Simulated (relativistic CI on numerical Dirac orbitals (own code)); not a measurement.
Level scheme of Fr³⁶⁺

These numbers are calculated, not measured: Dirac-Coulomb-Breit CI, separate exchange-only KLI orbitals for each configuration, a model potential for QED, unscaled Slater integrals (own radial code, finite nucleus).

Configurations in the expansion (outside the closed core [Ar] 3d10 4p6 4d10): 4s2 4f5, 4s2 4f4 5s, 4s2 4f4 5p, 4s2 4f3 5s2, 4s2 4f3 5s 5p, 4s 4f6, 4s2 4f3 5p2, 4s2 4f4 6s. Levels of other configurations are missing.

The lowest level is 4s2 4f5 4G°_5/2, with 36 % of that term; Hund's rules for 4s2 4f5 give 6H° with J = 5/2, of which the calculation keeps J, while another term leads.

| No. | Configuration | Term | J | E (cm⁻¹) | % | Lifetime (s) | jj configuration (%) |
| --- | --- | --- | --- | --- | --- | --- | --- |
| 1 | 4s2 4f5 | 4G° | 5/2 | 0.0 | 36 |  | 4f5/2^5 (83) |
| 2 | 4s2 4f5 | 6H° | 7/2 | 48015.2 | 59 | 1.75e-04 | 4f5/2^4 4f7/2 (86) |
| 3 | 4s2 4f5 | 6H° | 5/2 | 61400.1 | 29 | 1.78e-04 | 4f5/2^4 4f7/2 (77) |
| 4 | 4s2 4f5 | 6F° | 3/2 | 66493.0 | 45 | 3.28e-04 | 4f5/2^4 4f7/2 (90) |
| 5 | 4s2 4f5 | 6F° | 1/2 | 74697.9 | 60 | 2.25e-02 | 4f5/2^4 4f7/2 (77) |
| 6 | 4s2 4f5 | 6H° | 9/2 | 77482.9 | 60 | 6.32e-04 | 4f5/2^4 4f7/2 (55) |
| 7 | 4s2 4f5 | 2L° | 15/2 | 88683.4 | 23 |  | 4f5/2^4 4f7/2 (93) |
| 8 | 4s2 4f5 | 6H° | 11/2 | 92564.9 | 40 | 5.92e-03 | 4f5/2^4 4f7/2 (63) |
| 9 | 4s2 4f5 | 6F° | 7/2 | 96258.2 | 42 | 3.53e-04 | 4f5/2^4 4f7/2 (51) |
| 10 | 4s2 4f5 | 4I° | 13/2 | 99599.7 | 26 | 3.36e-02 | 4f5/2^4 4f7/2 (71) |
| 11 | 4s2 4f5 | 6F° | 9/2 | 116156.9 | 32 | 9.23e-04 | 4f5/2^4 4f7/2 (56) |
| 12 | 4s2 4f5 | 6F° | 5/2 | 128149.2 | 49 | 7.39e-05 | 4f5/2^3 4f7/2^2 (71) |
| 13 | 4s2 4f5 | 4G° | 11/2 | 133519.9 | 24 | 4.61e-04 | 4f5/2^4 4f7/2 (46) |
| 14 | 4s2 4f5 | 4I° | 9/2 | 137547.5 | 40 | 7.07e-05 | 4f5/2^3 4f7/2^2 (74) |
| 15 | 4s2 4f5 | 4M° | 15/2 | 137983.6 | 33 | 1.98e-04 | 4f5/2^3 4f7/2^2 (88) |
| 16 | 4s2 4f5 | 4P° | 5/2 | 140530.1 | 23 | 7.59e-05 | 4f5/2^3 4f7/2^2 (60) |
| 17 | 4s2 4f5 | 4F° | 3/2 | 141478.7 | 55 | 8.02e-05 | 4f5/2^3 4f7/2^2 (87) |
| 18 | 4s2 4f5 | 4K° | 11/2 | 144356.7 | 35 | 1.57e-04 | 4f5/2^3 4f7/2^2 (64) |
| 19 | 4s2 4f5 | 4L° | 13/2 | 144492.3 | 39 | 1.95e-04 | 4f5/2^3 4f7/2^2 (66) |
| 20 | 4s2 4f5 | 2P° | 1/2 | 154602.2 | 63 | 8.05e-05 | 4f5/2^3 4f7/2^2 (74) |
| 21 | 4s2 4f5 | 4M° | 17/2 | 155073.9 | 59 | 1.92e-04 | 4f5/2^3 4f7/2^2 (97) |
| 22 | 4s2 4f5 | 6P° | 3/2 | 158481.2 | 39 | 4.48e-04 | 4f5/2^4 4f7/2 (52) |
| 23 | 4s2 4f5 | 4G° | 7/2 | 158980.6 | 29 | 1.14e-04 | 4f5/2^3 4f7/2^2 (75) |
| 24 | 4s2 4f5 | 2G° | 7/2 | 167035.7 | 35 | 8.11e-05 | 4f5/2^3 4f7/2^2 (58) |
| 25 | 4s2 4f5 | 4L° | 15/2 | 174041.7 | 52 | 2.87e-04 | 4f5/2^3 4f7/2^2 (89) |
| 26 | 4s2 4f5 | 4G° | 9/2 | 174847.9 | 36 | 2.70e-04 | 4f5/2^3 4f7/2^2 (89) |
| 27 | 4s2 4f5 | 4M° | 19/2 | 175109.3 | 44 | 5.87e-03 | 4f5/2^3 4f7/2^2 (86) |
| 28 | 4s2 4f5 | 4I° | 9/2 | 176473.9 | 29 | 1.13e-04 | 4f5/2^3 4f7/2^2 (44) |
| 29 | 4s2 4f5 | 2N° | 21/2 | 179652.1 | 44 | 8.73e-01 | 4f5/2^3 4f7/2^2 (92) |
| 30 | 4s2 4f5 | 4H° | 11/2 | 181458.4 | 27 | 2.90e-04 | 4f5/2^3 4f7/2^2 (76) |

Energies count from the lowest computed level; ° marks odd parity; lifetimes are radiative, by E1, M1, E2, M2 decay to levels of this space only; some are left blank where a channel outside the calculation adds to the decay or the decay crosses a small, uncertain gap. Filled j subshells are mostly left out of the jj labels.

The mean weight of the leading LS term, summed over parents, in these 30 levels is 40 %, and that of the leading jj configuration (from the same eigenvectors) 73 %, so jj coupling describes them better and the LS labels are nominal.

At this charge energies of transitions that change n are usually good to better than 1 %, and those within a shell (Δn = 0) to a few per cent. Terms inside the open d or f shell come out 10 to 20 % too wide with unscaled integrals.

LS names give the leading component of a level, which can be under half, so a name can repeat, a term be missing and a line seem to break the LS rules.

The calculation behind this needed 1.3 s on one thread (processor not recorded).
